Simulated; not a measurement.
Results at the PBE0-D4/def2-TZVP geometry: LUMO energy (ωB97M-V/def2-TZVPP) 0.14 eV; LUMO energy (B3LYP/def2-TZVPP) -2.05 eV; HOMO–LUMO gap (B3LYP/def2-TZVPP) 5.82 eV.

Each molecule was computed in one conformer, which needn't be the lowest.

(1) Which molecule gave them?
A. `CC(=S)[NH][AlH2]`
B. `[GeH3][O]C1CO1`
C. `CCB(F)Br`
D. `BCC(F)Br`

Results:

(1) D. The others give `CC(=S)[NH][AlH2]`: -0.34, -2.21, 3.69; `[GeH3][O]C1CO1`: 1.93, -0.10, 7.47; `CCB(F)Br`: 1.44, -0.85, 7.31.

B3LYP here is the variant with VWN-RPA as its local correlation; programs differ in this.

Wall time of a run on species here: PBE0-D4/def2-TZVP vibrational analysis, 2 min. It ran on 4 threads of Arm Neoverse V2. Shared host; development build.
